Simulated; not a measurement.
Reactions of C$_{2}$H$_{6}$BrIn (`[CH3][InH][CH2]Br`).

Gas-phase electronic energies from the program, PBE0-D4/def2-TZVP geometries. CCSD(T)/CBS is the MP2 limit (def2-TZVPP, def2-QZVPP) plus CCSD(T) − MP2 in def2-TZVPP, frozen cores. This one scheme is used for every species. Functionals use def2-TZVPP. def2 core potentials past Kr. For Br, I, In outer-core shells are correlated without core-valence functions, which leaves a few kJ/mol of doubt a bond. Scalar relativity is left out up to krypton. Each species was taken in one conformer, which may not be the lowest. Close contacts that the SMILES don't draw, and that count in the energies: Br···In 3.07 Å in `[CH3][InH][CH2]Br`; Br···B 2.32 Å in `BCBr`; Br···Al 2.84 Å in `[NH2][AlH][CH2]Br`.

| reaction | HF/CBS(def2) (kJ/mol) | PBE-D4 (kJ/mol) | CCSD(T)/CBS(def2) (kJ/mol) |
| --- | --- | --- | --- |
| `[CH3][InH][CH2]Br` + `C#N` → `[CH3][InH][C]#N` + `CBr` | -97 | -67 | -65 |
| `[CH3][InH][CH2]Br` + `BCO[SiH3]` → `[CH3][InH][O][SiH3]` + `BCCBr` | -147 | -135 | -145 |
| `[CH3][InH][CH2]Br` + CH₃OH → `C[O][InH][CH3]` + `CBr` | -62 | -57 | -51 |
| `[CH3][InH][CH2]Br` + BH₃ → `BCBr` + `[CH3][InH2]` | -26 | -53 | -29 |
| `[CH3][InH][CH2]Br` + H₂O → `[CH3][InH][CH2]O` + HBr | 61 | 60 | 77 |
| `[CH3][InH][CH2]Br` + `ClCI` → `[CH3][InH][CH2]Cl` + `BrCI` | 9 | 8 | 11 |
| `[CH3][InH][CH2]Br` + `CC` → `CCCBr` + `[CH3][InH2]` | 11 | 19 | 27 |
| `[CH3][InH][CH2]Br` + `C=C=CO` → `C=C=C[O][InH][CH3]` + `CBr` | -77 | -78 | -80 |
| `[CH3][InH][CH2]Br` + `[NH2][AlH][CH2][SiH3]` → `[CH3][InH][CH2][SiH3]` + `[NH2][AlH][CH2]Br` | 1 | 2 | 5 |
| `[CH3][InH][CH2]Br` + `BCBr` → `[CH3][InH][Br]` + `BCCBr` | -220 | -161 | -170 |

Largest T1 diagnostic: 0.015, for `C[O][InH][CH3]`.

Wall-clock times of runs on species here (2 to 13 atoms): PBE-D4/def2-TZVPP single point (26 runs), 0.25 to 5.5 s each on 2 to 4 threads, plus one NVIDIA H100 GPU for one of the runs; PBE0-D4/def2-TZVP vibrational analysis (20 runs), 0.8 s to 2.4 min each on 2 to 4 threads, plus one NVIDIA H100 GPU for 2 of the runs. They ran on various AMD EPYC, Arm Neoverse and Intel Xeon processors (where recorded). Some hosts and some GPUs were shared, and the program was a development build.
